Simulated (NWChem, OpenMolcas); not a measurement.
## The same job for NWChem

This OpenMolcas 26.06 job computes C7H8OSi (SMILES C1=C[C@H]2C=C[Si@H](C=C2)O1):

coord.xyz:
```
17

C     -0.712480    -1.787710     0.000000
C     -1.463190    -0.692980     0.000000
C     -0.974110     0.746540     0.000000
C     -0.182880     0.993460     1.262520
C      1.043590     0.513140     1.431360
Si     1.636060    -0.553320     0.000000
C      1.043590     0.513140    -1.431360
C     -0.182880     0.993460    -1.262520
O      0.632490    -1.869280     0.000000
H     -1.174010    -2.769640     0.000000
H     -2.533590    -0.830010     0.000000
H     -1.852770     1.397450     0.000000
H     -0.688340     1.569390     2.028920
H      1.581610     0.700160     2.348370
H      2.933610    -1.193370     0.000000
H      1.581610     0.700160    -2.348370
H     -0.688340     1.569390    -2.028920
```

job.input:
```
* C7H8OSi Hartree-Fock

&GATEWAY
 BASLIB
 $CurrDir
 COORD
 coord.xyz
 BASIS
 3-21G
 GROUP
 NoSym

&SEWARD

&SCF
 THRESHOLDS
 1e-10 1e-07 1e-07 1e-05
 PRORBITALS
 1

&ALASKA
```

```bash
$ export MOLCAS_MEM=2480
$ pymolcas job.input > job.log
```

(Basis files named in the input come from the Basis Set Exchange and aren't shown.)

The shape is that of a GFN2-xTB optimisation.

The shape is far from stationary at this level.

It gives a total energy of -630.066686 Eh.

Question: Write the same calculation for NWChem 7.3.0 as an ASE script.

Answer: This input was run:

run.py:
```python
from ase import Atoms
from ase.calculators.nwchem import NWChem

mol = Atoms(['C', 'C', 'C', 'C', 'C', 'Si', 'C', 'C', 'O', 'H', 'H', 'H', 'H', 'H', 'H', 'H', 'H'], positions=[
    [-0.712480, -1.787710, 0.000000],
    [-1.463190, -0.692980, 0.000000],
    [-0.974110, 0.746540, -0.000000],
    [-0.182880, 0.993460, 1.262520],
    [1.043590, 0.513140, 1.431360],
    [1.636060, -0.553320, -0.000000],
    [1.043590, 0.513140, -1.431360],
    [-0.182880, 0.993460, -1.262520],
    [0.632490, -1.869280, -0.000000],
    [-1.174010, -2.769640, 0.000000],
    [-2.533590, -0.830010, -0.000000],
    [-1.852770, 1.397450, -0.000000],
    [-0.688340, 1.569390, 2.028920],
    [1.581610, 0.700160, 2.348370],
    [2.933610, -1.193370, -0.000000],
    [1.581610, 0.700160, -2.348370],
    [-0.688340, 1.569390, -2.028920],
])

calc = NWChem(
    label='c7h8osi',
    theory='scf',
    memory='2900 mb',
    basis='3-21G',
    basispar='spherical bse',
    scf={'nopen': '0', 'rhf': None, 'thresh': '1e-08', 'maxiter': '80'},
)
mol.calc = calc

forces = mol.get_forces()
print("Total energy (eV):", round(mol.get_potential_energy(), 6))
print("forces (eV/A):")
for s, f in zip(mol.symbols, forces):
    print(f"{s:2s} {f[0]:10.5f} {f[1]:10.5f} {f[2]:10.5f}")
print("dipole (e A):", mol.get_dipole_moment().round(4))
```

```bash
$ export ASE_NWCHEM_COMMAND="nwchem PREFIX.nwi > PREFIX.nwo"
$ python run.py
```

Its energy is -630.066686 Eh, 0.000 mEh from the first.

Wall-clock times with 17 atoms in the input: NWChem, 19 s on one thread of Intel Xeon 6975P-C (Granite Rapids). The times give a sense of scale. The hosts were shared, so the times are rough.
